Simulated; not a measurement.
All-electron atom: N III in 1s1 2s2 2p1 3p1 (not the ground configuration). All-electron calculation, non-relativistic Kohn-Sham, PBE, spin-polarised, spherical densities, point nucleus; open shells are filled with parallel spins first. Program: a radial shooting solver on a logarithmic mesh with Libxc functionals.

Normalised radial functions P(r) = r R(r), r in bohr:

```
   r/bohr * 1s down, o 2s up, + 3p up (the largest magnitude, 1.9, reaches the edge; | marks zero, & curves that meet)
  0.01014                             +o   *
  0.01279                             + o   *
    0.016                             + o    *
  0.02018                             +  o     *
  0.02545                             +  o       *
  0.03209                             +   o        *
  0.04015                             +    o          *
  0.05063                             +    o            *
  0.06386                             +     o              *
  0.07989                             |+     o               *
   0.1007                             |+     o                  *
   0.1271                             |+     o                   *
    0.159                             | +   o                    *
   0.2005                             | +  o                    *
   0.2528                             | o+                   *
   0.3188                            o|   +             *
   0.3989                        o    |   +         *
    0.503                    o        |    +   *
   0.6344                o            |    &
   0.7936              o              | * +
    1.001               o             |*+
    1.262                 o          +*
    1.579                     o   +   *
    1.991                      +  o   *
    2.511                    +      o *
    3.167                    +       o*
    3.963                      +      &
    4.997                         +   &
    6.302                           + &
    7.884                             &
    9.943                             &
```

1s down (empty): eigenvalue -467.77 eV, 0 radial nodes, <r> = 0.224 bohr, 90 % of the charge inside 0.400 bohr. 2s up: eigenvalue -67.021 eV, 1 radial node at r = 0.297 bohr, <r> = 1.02 bohr, 90 % of the charge inside 1.59 bohr. 3p up: eigenvalue -15.789 eV, 1 radial node at r = 1.17 bohr, <r> = 3.03 bohr, 90 % of the charge inside 4.49 bohr.

Run time: the run behind this needed 0.1 s on one thread (processor not recorded).
